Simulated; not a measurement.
Reading a saddle point

A first-order saddle point of C$_{3}$H$_{10}$AlCl, closed shell, PBE0-D4/def2-TZVP, with one imaginary mode of 350i cm⁻¹:

Al1  (-0.173, 0.053, -0.125)
C2  (1.411, -0.491, 1.025)
C3  (0.047, -0.299, -2.032)
C4  (-1.885, 0.114, 0.811)
H5  (1.258, 1.211, 0.689)
Cl6  (0.782, 2.411, 0.188)
H7  (1.459, -0.203, 2.079)
H8  (2.418, -0.456, 0.600)
H9  (1.140, -1.559, 1.038)
H10  (-0.113, -1.361, -2.252)
H11  (-0.673, 0.262, -2.634)
H12  (1.049, -0.042, -2.385)
H13  (-2.616, 0.726, 0.274)
H14  (-1.789, 0.521, 1.821)
H15  (-2.316, -0.889, 0.903)
(Å)

Program: an electronic-structure code. Basis: def2-TZVPP and def2-QZVPP. Cores are frozen in the correlated methods. Extrapolation: Hartree–Fock as exp(−7.88 √X), correlation as X^−2.97.

(1) Which contacts change along the imaginary mode, and what lies on either side? (Judge from chemistry; the calculation decides.)

(2) Which side is lower, and how far does the saddle lie above each? (To be estimated.)

No T1 diagnostic of these runs exceeds 0.010. The end structure is not quite a true minimum (one mode of 55i cm⁻¹).

## Answers

(1) By the calculation: The step is C₃H₉Al ([CH3][Al]([CH3])[CH3]) + HCl → C₂H₆AlCl ([CH3][Al]([CH3])[Cl]) + CH₄, with the molecules in contact on both sides. Shortening one way: Al1–Cl6, C2–H5; lengthening the same way: Al1–C2, H5–Cl6.
```json
{"pair": "Al1–Cl6", "one side (Å)": "2.74", "saddle (Å)": "2.56", "other side (Å)": "2.12"}
{"pair": "C2–H5", "one side (Å)": "2.80", "saddle (Å)": "1.74", "other side (Å)": "1.09"}
{"pair": "Al1–C2", "one side (Å)": "1.97", "saddle (Å)": "2.03", "other side (Å)": "3.04"}
{"pair": "H5–Cl6", "one side (Å)": "1.28", "saddle (Å)": "1.38", "other side (Å)": "2.91"}
```

(2) By the calculation: The side with Al1–Cl6, C2–H5 short is lower by 41.49 kcal/mol; the saddle lies 47.29 kcal/mol above it and 5.80 kcal/mol above the other (CCSD(T) at an estimated basis limit (MP2 extrapolated from triple and quadruple zeta, plus CCSD(T) − MP2 in triple zeta); electronic energies).

Hydrogen chloride, the by-product of chloride precursors, can attack films and sites by steps of this kind.

Labels in which every atom is bracketed show which atoms are joined, not bond orders.

For scale, one of the runs: CCSD(T)/def2-TZVPP, 317 basis functions, launched by `dft run in.yaml --threads 8 --pin off --events-out ev --progress --plain --max-ram 19148MiB`. Time: 4.2 min of wall clock on 8 CPU threads of an Arm Neoverse V1; the host was shared. Peak host memory: 12 GiB.
